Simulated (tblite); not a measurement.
C5H15PSi.
Bonds: C1–C2, C2–C3, C2–P4, P4–C5, P4–C6, C6–Si7. Hydrogens: H8, H9, H10 on C1; H11 on C2; H12, H13, H14 on C3; H15, H16, H17 on C5; H18, H19 on C6; H20, H21, H22 on Si7.

A start from a force field or distance geometry was refined with GFN2-xTB geometry optimisation, gas phase in tblite 0.8.0. Values at the start:

```tsv
coordinate	start
C1–C2	1.519 Å
C1–H8	1.094 Å
C2–P4	1.875 Å
C2–H11	1.088 Å
P4–C5	1.828 Å
P4–C6	1.852 Å
C5–H15	1.099 Å
C6–Si7	1.864 Å
C6–H18	1.097 Å
Si7–H20	1.497 Å
C1–C2–C3	109.5°
C1–C2–P4	110.6°
C2–P4–C5	100.6°
C2–P4–C6	100.6°
C3–C2–P4	110.3°
P4–C6–Si7	111.5°
C5–P4–C6	100.8°
C1–C2–P4–C5	-65°
C2–P4–C6–Si7	-177°
```

**Question.** How do these coordinates change at the GFN2-xTB level?

**Answer.** 
```json
{"coordinate": "C6–Si7", "GFN2-xTB (Å or °)": "1.903", "change": "+0.039"}
{"coordinate": "Si7–H20", "GFN2-xTB (Å or °)": "1.462", "change": "-0.035"}
{"coordinate": "P4–C5", "GFN2-xTB (Å or °)": "1.851", "change": "+0.023"}
{"coordinate": "C2–P4", "GFN2-xTB (Å or °)": "1.886", "change": "+0.011"}
{"coordinate": "C2–H11", "GFN2-xTB (Å or °)": "1.099", "change": "+0.011"}
{"coordinate": "C5–H15", "GFN2-xTB (Å or °)": "1.090", "change": "-0.009"}
{"coordinate": "C1–C2", "GFN2-xTB (Å or °)": "1.525", "change": "+0.006"}
{"coordinate": "C6–H18", "GFN2-xTB (Å or °)": "1.091", "change": "-0.006"}
{"coordinate": "C1–H8", "GFN2-xTB (Å or °)": "1.090", "change": "-0.004"}
{"coordinate": "P4–C6", "GFN2-xTB (Å or °)": "1.856", "change": "+0.004"}
{"coordinate": "C5–P4–C6", "GFN2-xTB (Å or °)": "97.7", "change": "-3.1"}
{"coordinate": "C2–P4–C6", "GFN2-xTB (Å or °)": "98.4", "change": "-2.2"}
{"coordinate": "C2–P4–C5", "GFN2-xTB (Å or °)": "98.7", "change": "-1.9"}
{"coordinate": "P4–C6–Si7", "GFN2-xTB (Å or °)": "112.7", "change": "+1.2"}
{"coordinate": "C3–C2–P4", "GFN2-xTB (Å or °)": "109.3", "change": "-1.0"}
{"coordinate": "C1–C2–C3", "GFN2-xTB (Å or °)": "109.7", "change": "+0.2"}
{"coordinate": "C1–C2–P4", "GFN2-xTB (Å or °)": "110.5", "change": "-0.1"}
{"coordinate": "C2–P4–C6–Si7", "GFN2-xTB (Å or °)": "176", "change": "-7"}
{"coordinate": "C1–C2–P4–C5", "GFN2-xTB (Å or °)": "-63", "change": "+2"}
```

The energy falls by 0.113 eV over 97 L-BFGS steps, the largest force on an atom goes from 1.46 to 0.007 eV/Å, and the atoms move by 0.134 Å rms after alignment. The bond that changes most is C6–Si7 (sp3 carbon bound to silicon to SiH3 silicon), which lengthens by 0.039 Å. Bonds longer at the end by more than 0.005 Å: 6 of 21; shorter: 12. Rotational constants go from 3077, 939.3, 775.6 to 3155, 925.4, 773.5 MHz.

Its GFN2-xTB frequencies are all real (lowest 24 cm⁻¹). The numbers are those of one conformer. 3 starts were optimised and ended at 0.00, 0.69 and 0.83 kcal/mol (GFN2-xTB); the lowest of these is shown.

The values belong to the conformer `[CH3:1][CH:2]([CH3:3])[P:4]([CH3:5])[CH2:6][SiH3:7]`: C1–C2–P4–C5 -63°, C2–P4–C6–Si7 176°.

These are computed values.

Wall times with 22 atoms in the input: GFN2-xTB geometry optimisation, 0.77 s; GFN2-xTB harmonic vibrations run, 0.91 s. They ran on one thread of Arm Neoverse V1. This isn't a like-for-like benchmark. The hosts were shared with other jobs, which can slow a run.
